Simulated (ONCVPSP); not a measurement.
**PBE ONCV dataset for Cs (Z = 55), scalar-relativistic all-electron reference.**

* Element: caesium
* Generator: ONCVPSP 4.0.1
* Type: optimised norm-conserving Vanderbilt (ONCV)
* Functional: PBE
* Relativity: scalar-relativistic
* Frozen core: [Xe]
* Valence charge: 1
* Reference configuration: 6s1
* Partial waves: 6s: rc 3.95 bohr, ncon 4, nbas 7, qcut 2.1 1/bohr, 1 projector; p scattering state at 0.22 Ha: rc 3.15 bohr, ncon 4, nbas 9, qcut 2.4 1/bohr, 2 projectors, debl 1.3 Ha; d scattering state at 0.15 Ha: rc 3.35 bohr, ncon 4, nbas 8, qcut 2.6 1/bohr, 1 projector
* Local potential: polynomial inside 2.75 bohr (lpopt 5, dvloc0 -1 Ha)
* Core correction: Teter function, fcfact 3.5, rcfact 1.7

Problem. Is a potential produced?

Solution. No. ONCVPSP 4.0.1 stopped with "ERROR pspot: first pseudo wave function has node, program will stop": the optimised pseudo-wave of the first projector has a node, so the radial equation cannot be inverted for a potential. It happened in the p channel.

Run time: the ONCVPSP run behind this lasted 1.1 s of wall time on one thread (processor not recorded).
